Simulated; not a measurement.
Consider the substitution at a C–N bond: `C[O][Hf]([Cl])([N](C)C)[N](C)C` + `[OH][In]([Cl])[Cl]` → `C[O][In]([Cl])[Cl]` + `C[NH][Hf]([Cl])([O]C)[N](C)C`.

Gas-phase electronic energies from the program, PBE0-D4/def2-TZVP geometries. CCSD(T)/CBS is the MP2 limit (def2-TZVPP, def2-QZVPP) plus CCSD(T) − MP2 in def2-TZVPP, frozen cores. Functionals use def2-TZVPP. B3LYP here is the variant with VWN-RPA as its local correlation; programs differ in this. HSE06 is defined as in plane-wave codes. def2 core potentials past Kr. For Hf, In outer-core shells are correlated without core-valence functions, which leaves a few kJ/mol of doubt a bond. One conformer a species, not always the lowest.

(1) Is it downhill or uphill in electronic energy at CCSD(T)/CBS, and by how much? (An estimate is asked.)

(2) What do these levels give: B97M-V, PBE0-D4, CAM-B3LYP-D4, ωB97M-V, B2PLYP, r2SCAN, PBE0, B3LYP, r2SCAN0, HSE06, BHLYP, SCS-MP2/def2-QZVPP? (Best estimate.)

Largest T1 diagnostic among the species: 0.015.

Results:

(1) The calculation gave: Uphill: ΔE = +9.5 kcal/mol.

(2) Computed: B97M-V 9.0, PBE0-D4 9.4, CAM-B3LYP-D4 8.4, ωB97M-V 9.2, B2PLYP 8.4, r2SCAN 8.7, PBE0 8.5, B3LYP 6.7, r2SCAN0 8.9, HSE06 8.5, BHLYP 7.0, SCS-MP2/def2-QZVPP 9.7 kcal/mol.

The D4 term adds +1.6 kcal/mol with B3LYP and +1.0 kcal/mol with PBE0; it sums over pairs of atoms, weighted by their polarisabilities, and B3LYP, whose exchange is more repulsive, gets the larger term. In def2-TZVPP, CCSD(T) changes the Hartree–Fock value by +4.7 kcal/mol (the triples alone add +0.6 kcal/mol) and MP2 changes it by +6.2 kcal/mol. Leaving LDA and LC-ωPBE aside and taking each functional with its dispersion term where it has one, the values, not all of them listed here, spread over 1.7 kcal/mol, from BHLYP-D4 to PBE-QIDH. LDA lies +2.5 kcal/mol from PBE without D4.

Wall-clock times of runs on species here (5 to 25 atoms): BHLYP-D4/def2-TZVPP single point (4 runs), 3.7 to 20 s each on 2 to 4 threads, plus one NVIDIA H100 GPU for 2 of the runs; CCSD(T)/def2-TZVPP single point (4 runs), 50 s to 3.8 min each on 2 to 4 threads, plus one NVIDIA H100 GPU for 2 of the runs. The processor was Arm Neoverse V1 (where recorded). Some hosts and some GPUs were shared, and the program was a development build.
